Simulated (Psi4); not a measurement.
H3Si, charge +1, singlet, geometry from GFN2-xTB (a state made from the parent by changing its charge), with bond 2-1 at 1.6 times its length; R2SCAN/6-31G (Psi4 1.11).

Psi4 was given this input:
```
memory 2 GB

molecule {
1 1
Si   -0.00000000    0.00000000    0.00000000
H    -0.99944666    2.12002037   -0.00280184
H     1.45896702   -0.12200863   -0.04882359
H    -0.83431286   -1.20300410    0.05057475
}

set {
  basis 6-31g
}

energy('r2scan')
print_variables()
```

The log (banner, timings and long lists left out):

```
   => Loading Basis Set <=

    Name: 6-31G
    Role: ORBITAL
    Keyword: BASIS

         ---------------------------------------------------------
                                   SCF
               by Justin Turney, Rob Parrish, Andy Simmonett
                          and Daniel G. A. Smith
                              RKS Reference
         ---------------------------------------------------------

  ==> Geometry <==

    Molecular point group: c1
    Full point group: C1

    Geometry (in Angstrom), charge = 1, multiplicity = 1:

       Center              X                  Y                   Z               Mass
    ------------   -----------------  -----------------  -----------------  -----------------
         SI           0.012184528055    -0.025845749030     0.000034157674    27.976926534650
         H           -0.987262131945     2.094174620970    -0.002767682326     1.007825032230
         H            1.471151548055    -0.147854379030    -0.048789432326     1.007825032230
         H           -0.822128331945    -1.228849849030     0.050608907674     1.007825032230

  Running in c1 symmetry.

  Rotational constants: A =      5.19661  B =      2.55714  C =      1.71381 [cm^-1]
  Rotational constants: A = 155790.33268  B =  76661.01615  C =  51378.68750 [MHz]
  Nuclear repulsion =   13.802349816497795

  Charge       = 1
  Multiplicity = 1
  Electrons    = 16
  Nalpha       = 8
  Nbeta        = 8

  ==> Algorithm <==

  SCF Algorithm Type is DF.
  DIIS enabled.
  MOM disabled.
  Fractional occupation disabled.
  Guess Type is SAD.
  Energy threshold   = 1.00e-06
  Density threshold  = 1.00e-06
  Integral threshold = 1.00e-12

  ==> Primary Basis <==

  Basis Set: 6-31G
    Blend: 6-31G
    Number of shells: 13
    Number of basis functions: 19
    Number of Cartesian functions: 19
    Spherical Harmonics?: false
    Max angular momentum: 1

  ==> DFT Potential <==

   => LibXC <=

    Version 7.1.2
    S. Lehtola, C. Steigemann, M. J. T. Oliveira, and M. A. L. Marques,  SoftwareX 7, 1–5 (2018) (10.1016/j.softx.2017.11.002)

   => Composite Functional: R2SCAN <=

    r2SCAN Meta-GGA XC Functional  (0.1021/acs.jpclett.0c02405)
    J. W. Furness, A. D. Kaplan, J. Ning, J. P. Perdew, J. Sun  J. Phys. Chem. Lett.  11, 8208–8215, 2020

    Deriv               =              1
    GGA                 =           TRUE
    Meta                =           TRUE

    Exchange Hybrid     =          FALSE
    MP2 Hybrid          =          FALSE

   => Exchange Functionals <=

    1.0000   XC_MGGA_X_R2SCAN

   => Correlation Functionals <=

    1.0000   XC_MGGA_C_R2SCAN

   => LibXC Density Thresholds  <==

    XC_MGGA_C_R2SCAN:  1.00E-15
    XC_MGGA_X_R2SCAN:  1.00E-11

   => Molecular Quadrature <=

    Radial Scheme          =       TREUTLER
    Pruning Scheme         =           NONE
    Nuclear Scheme         =       TREUTLER

    Blocking Scheme        =         OCTREE
    BS radius alpha        =              1
    Pruning alpha          =              1
    Radial Points          =             75
    Spherical Points       =            302
    Total Points           =          87674
    Total Blocks           =            713
    Max Points             =            256
    Max Functions          =             19
    Weights Tolerance      =       1.00E-15

   => Loading Basis Set <=

    Name: (6-31G AUX)
    Role: JKFIT
    Keyword: DF_BASIS_SCF

  ==> Integral Setup <==

  SCF_SUBTYPE=INCORE selected. In-core MEM_DF algorithm will be used.
  Using in-core AOs.

  ==> MemDFJK: Density-Fitted J/K Matrices <==

    J tasked:                   Yes
    K tasked:                    No
    wK tasked:                   No
    Algorithm:                 Core
    Schwarz Cutoff:           1E-12
    Mask sparsity (%):       0.0000
    Fitting Condition:        1E-10

   => Auxiliary Basis Set <=

  Basis Set: (6-31G AUX)
    Blend: CC-PVDZ-JKFIT
    Number of shells: 63
    Number of basis functions: 205
    Number of Cartesian functions: 205
    Spherical Harmonics?: false
    Max angular momentum: 3

  Minimum eigenvalue in the overlap matrix is 6.0153407698E-02.
  Reciprocal condition number of the overlap matrix is 1.8766468049E-02.
    Using symmetric orthogonalization.

  ==> Pre-Iterations <==

  SCF Guess: Superposition of Atomic Densities via on-the-fly atomic UHF (no occupation information).

   -------------------------
    Irrep   Nso     Nmo
   -------------------------
     A         19      19
   -------------------------
    Total      19      19
   -------------------------

  ==> Iterations <==

                           Total Energy        Delta E     RMS |[F,P]|

   @DF-RKS iter SAD:  -290.71787791686756   -2.90718e+02   0.00000e+00
   @DF-RKS iter   1:  -290.75341115376136   -3.55332e-02   3.77037e-03 DIIS/ADIIS
   @DF-RKS iter   2:  -290.74169104721619    1.17201e-02   5.59556e-03 DIIS/ADIIS
   @DF-RKS iter   3:  -290.75791685973718   -1.62258e-02   1.67732e-03 DIIS/ADIIS
   @DF-RKS iter   4:  -290.75933998307863   -1.42312e-03   1.94960e-04 DIIS/ADIIS
   @DF-RKS iter   5:  -290.75935263279939   -1.26497e-05   7.01395e-06 DIIS
   @DF-RKS iter   6:  -290.75935265083604   -1.80366e-08   2.29675e-06 DIIS
   @DF-RKS iter   7:  -290.75935265378712   -2.95108e-09   1.26821e-07 DIIS
  Energy and wave function converged.

  ==> Post-Iterations <==

   Electrons on quadrature grid:
      Ntotal   =   15.9999993153 ; deviation = -6.847e-07

    Orbital Energies [Eh]
    ---------------------

    Doubly Occupied:

       1A    -66.187605     2A     -5.561324     3A     -3.910006
       4A     -3.899495     5A     -3.898640     6A     -0.775645
       7A     -0.619615     8A     -0.528833

    Virtual:

       9A     -0.403285    10A     -0.367828    11A     -0.184716
      12A     -0.149357    13A     -0.024439    14A      0.012088
      15A      0.049045    16A      0.071470    17A      0.634031
      18A      0.691598    19A      0.740600

    Final Occupation by Irrep:
              A
    DOCC [     8 ]
    NA   [     8 ]
    NB   [     8 ]

  @DF-RKS Final Energy:  -290.75935265378712

   => Energetics <=

    Nuclear Repulsion Energy =             13.8023498164977951
    One-Electron Energy =                -424.6392681625953287
    Two-Electron Energy =                 141.6011058305743688
    DFT Exchange-Correlation Energy =     -21.5235401382639218
    Empirical Dispersion Energy =           0.0000000000000000
    VV10 Nonlocal Energy =                  0.0000000000000000
    Total Energy =                       -290.7593526537871185

Computation Completed

Properties will be evaluated at   0.000000,   0.000000,   0.000000 [a0]

Properties computed using the SCF density matrix

 Multipole Moments:

 ------------------------------------------------------------------------------------
     Multipole            Electronic (a.u.)      Nuclear  (a.u.)        Total (a.u.)
 ------------------------------------------------------------------------------------

 L = 1.  Multiply by 2.5417464519 to convert [e a0] to [Debye]
 Dipole X            :          0.2482630           -0.3168230           -0.0685600
 Dipole Y            :         -0.5266140            0.6720431            0.1454291
 Dipole Z            :          0.0006960           -0.0008882           -0.0001922
 Magnitude           :                                                    0.1607798

 ------------------------------------------------------------------------------------

  Variable Map:
  ----------------------------------------------------------------------------
  "CURRENT ENERGY"              =>    -290.759352653787
  "CURRENT REFERENCE ENERGY"    =>    -290.759352653787
  "DD SOLVATION ENERGY"         =>       0.000000000000
  "DFT FUNCTIONAL TOTAL ENERGY" =>    -290.759352653787
  "DFT TOTAL ENERGY"            =>    -290.759352653787
  "DFT VV10 ENERGY"             =>       0.000000000000
  "DFT XC ENERGY"               =>     -21.523540138264
  "GRID ELECTRONS ALPHA"        =>       7.999999657647
  "GRID ELECTRONS BETA"         =>       7.999999657647
  "GRID ELECTRONS TOTAL"        =>      15.999999315294
  "NUCLEAR REPULSION ENERGY"    =>      13.802349816498
  "ONE-ELECTRON ENERGY"         =>    -424.639268162595
  "PCM POLARIZATION ENERGY"     =>       0.000000000000
  "PE ENERGY"                   =>       0.000000000000
  "SCF ITERATION ENERGY"        =>    -290.759352653787
  "SCF ITERATIONS"              =>       7.000000000000
  "SCF TOTAL ENERGY"            =>    -290.759352653787
  "TWO-ELECTRON ENERGY"         =>     141.601105830574
  "XC GRID RADIAL POINTS"       =>      75.000000000000
  "XC GRID SPHERICAL POINTS"    =>     302.000000000000
  "XC GRID TOTAL POINTS"        =>   87674.000000000000

  Array Variable Map:
  ----------------------------------------------------------------------------
  "CURRENT DIPOLE"              =>      -0.068560035534 ... -0.000192201482 1 by 3
  "SCF DIPOLE"                  =>      -0.068560035534 ... -0.000192201482 1 by 3
  "SCF TOTAL ENERGIES"          =>    -290.717877916868 ... -290.759352653787 1 by 8
```
